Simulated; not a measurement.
The praseodymium ion Pr2+, configuration [Xe] 4f1 5d2 (not the ground configuration).

Method: scalar-relativistic Kohn-Sham, BLYP, spin-polarised, spherical densities, point nucleus; open shells are filled with parallel spins first (spin-orbit coupling, left out, can overturn this in heavy ions); computed with a radial shooting solver on a logarithmic mesh with Libxc functionals.

Energy parts (eV):
part                      energy
total                 -251356.93
kinetic                266993.69
electron-nucleus      -608325.83
Hartree                 95840.00
exchange-correlation    -5864.79

Orbitals (lengths in bohr, moments of r in powers of bohr):
\begin{tabular}{lrrrrr}
orbital & occ. & eigenvalue (eV) & <r> & <1/r> & <r^4> \\ \hline
1s up & 1 & -41849.27 & 0.02409 & 64.70 & 1.645e-06 \\
1s down & 1 & -41849.28 & 0.02409 & 64.70 & 1.645e-06 \\
2s up & 1 & -6755.776 & 0.1031 & 14.93 & 0.0002698 \\
2s down & 1 & -6755.692 & 0.1031 & 14.93 & 0.0002698 \\
2p up & 3 & -6047.691 & 0.09055 & 14.11 & 0.0001981 \\
2p down & 3 & -6047.627 & 0.09055 & 14.11 & 0.0001981 \\
3s up & 1 & -1481.083 & 0.2724 & 5.429 & 0.01087 \\
3s down & 1 & -1480.740 & 0.2724 & 5.430 & 0.01087 \\
3p up & 3 & -1256.894 & 0.2706 & 5.135 & 0.01136 \\
3p down & 3 & -1256.548 & 0.2705 & 5.136 & 0.01135 \\
3d up & 5 & -941.9685 & 0.2476 & 4.872 & 0.009366 \\
3d down & 5 & -941.6663 & 0.2476 & 4.873 & 0.009354 \\
4s up & 1 & -316.9746 & 0.6198 & 2.279 & 0.2722 \\
4s down & 1 & -316.0014 & 0.6198 & 2.278 & 0.2723 \\
4p up & 3 & -243.3281 & 0.6552 & 2.104 & 0.3547 \\
4p down & 3 & -242.3650 & 0.6553 & 2.103 & 0.3547 \\
4d up & 5 & -137.8957 & 0.7173 & 1.845 & 0.5731 \\
4d down & 5 & -136.9368 & 0.7172 & 1.845 & 0.5725 \\
4f up & 1 & -25.8408 & 0.9569 & 1.342 & 3.258 \\
4f down & 0 & -24.8163 & 0.9539 & 1.345 & 3.220 \\
5s up & 1 & -59.0200 & 1.451 & 0.9158 & 8.132 \\
5s down & 1 & -57.8379 & 1.448 & 0.9186 & 8.074 \\
5p up & 3 & -40.0362 & 1.664 & 0.7879 & 14.73 \\
5p down & 3 & -38.7650 & 1.662 & 0.7901 & 14.77 \\
5d up & 2 & -16.8445 & 2.366 & 0.5444 & 68.84 \\
5d down & 0 & -15.6496 & 2.416 & 0.5353 & 77.18 \\
\end{tabular}

The highest occupied level is 5d up at -16.844 eV. The configuration is held as typed, so some empty levels lie below it. Spin moment in Bohr magnetons: 3. Summed over all electrons, <r^2> = 48.77 bohr^2, which gives a Langevin (diamagnetic) susceptibility term of -38.6 x 10^-6 cm^3/mol.

Run time: the run behind this took 0.34 s of wall time on one thread (processor not recorded).
